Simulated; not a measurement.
Values are calculated unless marked as measured or tabulated.
Species: Pu2+. Configuration: [Xe] 4f14 5d10 5f6 6s1.5 6p6 7s0.5 (fractional occupations, a model configuration).

Level of theory: Dirac Kohn-Sham, LDA (Slater exchange, Perdew-Wang correlation), spin-unpolarised, spherical densities, point nucleus; open shells fill j = l - 1/2 first (a radial shooting solver on a logarithmic mesh with Libxc functionals).

Energy parts (eV):
part                       energy
total                  -807519.93
kinetic                1003181.83
electron-nucleus      -2096622.27
Hartree                 299068.42
exchange-correlation    -13147.91

Orbitals (lengths in bohr, moments of r in powers of bohr; r(90%) holds 90 % of the orbital's charge):
orbital  occ.  eigenvalue (eV)  r(90%)   <1/r>      <r^2>
1s1/2       2        -122029.0  0.0245   128.0  0.0002459
2s1/2       2        -22988.51  0.0866   32.48   0.003612
2p1/2       2        -22181.68  0.0749   32.35   0.002478
2p3/2       4        -17920.97  0.0889   23.36   0.003641
3s1/2       2        -5852.306   0.211   11.78    0.02339
3p1/2       2        -5486.001   0.203   11.67    0.02097
3p3/2       4        -4498.739   0.229   9.283    0.02707
3d3/2       4        -3924.063   0.204   9.190    0.02025
3d5/2       6        -3726.193   0.211   8.720    0.02187
4s1/2       2        -1518.834   0.443   5.050     0.1080
4p1/2       2        -1353.010   0.445   4.935     0.1075
4p3/2       4        -1092.552   0.497   4.113     0.1346
4d3/2       4        -830.1294   0.504   3.937     0.1332
4d5/2       6        -782.5893   0.519   3.772     0.1417
4f5/2       6        -436.9472   0.523   3.515     0.1336
4f7/2       8        -424.3255   0.531   3.453     0.1377
5s1/2       2        -351.0799   0.903   2.259     0.4574
5p1/2       2        -285.5813   0.945   2.145     0.4949
5p3/2       4        -221.9655    1.06   1.836     0.6215
5d3/2       4        -126.4943    1.21   1.613     0.7805
5d5/2       6        -117.0665    1.25   1.549     0.8350
6s1/2     1.5         -64.4819    2.01  0.9457      2.232
6p1/2       2         -45.4932    2.27  0.8367      2.800
6p3/2       4         -35.2666    2.63  0.7081      3.726
5f5/2       6         -17.8831    2.18   1.001      2.227
5f7/2       0         -16.8259    2.26  0.9715      2.382
7s1/2     0.5         -15.6756    4.84  0.3711      12.91
6d3/2       0         -14.9870    3.95  0.4795      7.959
6d5/2       0         -14.2582    4.11  0.4582      8.636
7p1/2       0         -11.6052    5.71  0.3144      17.88
7p3/2       0         -10.1049    6.36  0.2804      22.35

The highest occupied level is 7s1/2 at -15.676 eV. The configuration is held as typed, so some empty levels lie below it. The density falls to 0.001 e/bohr^3 at r = 4.07 bohr.

Run time: the run behind this took 0.25 s of wall time on one thread (processor not recorded).
